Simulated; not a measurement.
Isolated molecules relaxed with PBE0-D4/def2-TZVP; ΔE leaves out vibrations. CBS: MP2 limit from def2 TZ/QZ plus the TZ coupled-cluster correction, frozen cores. DFT in def2-TZVPP. For Ge outer-core shells are correlated without core-valence functions, which leaves a few kJ/mol of doubt a bond. Scalar relativity is left out up to krypton. Each species was taken in one conformer, which may not be the lowest.

Consider the substitution at a C–C bond: `C=CC([SiH3])S` + `[NH2][GeH2][F]` → `C=C[NH][GeH2][F]` + `[SiH3]CS`.

```
           species  PBE energy (Eh)
   `C=CC([SiH3])S`       -806.35685
  `[NH2][GeH2][F]`      -2233.64137
`C=C[NH][GeH2][F]`      -2310.95706
        `[SiH3]CS`       -729.03980
```

(1) Work out ΔE.

Largest T1 diagnostic among the species: 0.012.

## Answers

(1) ΔE = (-2310.95706) + (-729.03980) − (-806.35685) − (-2233.64137) = 0.00136 Eh = +3.6 kJ/mol. CCSD(T)/CBS gives +16.5 kJ/mol.

In def2-TZVPP, CCSD(T) changes the Hartree–Fock value by +9.8 kJ/mol (the triples alone add +1.4 kJ/mol) and MP2 changes it by +13.7 kJ/mol. The D4 term adds +5.4 kJ/mol with B3LYP and +3.1 kJ/mol with PBE0; it sums over pairs of atoms, weighted by their polarisabilities, and B3LYP, whose exchange is more repulsive, gets the larger term.

B3LYP here is the variant with VWN-RPA as its local correlation; programs differ in this.

Wall-clock times of runs on species here (7 to 13 atoms): PBE0-D4/def2-TZVPP single point (4 runs), 2.1 to 3.7 s each; PBE0-D4/def2-TZVP vibrational analysis (3 runs), 51 s to 2 min each. They ran on 2 to 4 threads of various AMD EPYC, Arm Neoverse and Intel Xeon processors. The hosts were shared, and the program was a development build.
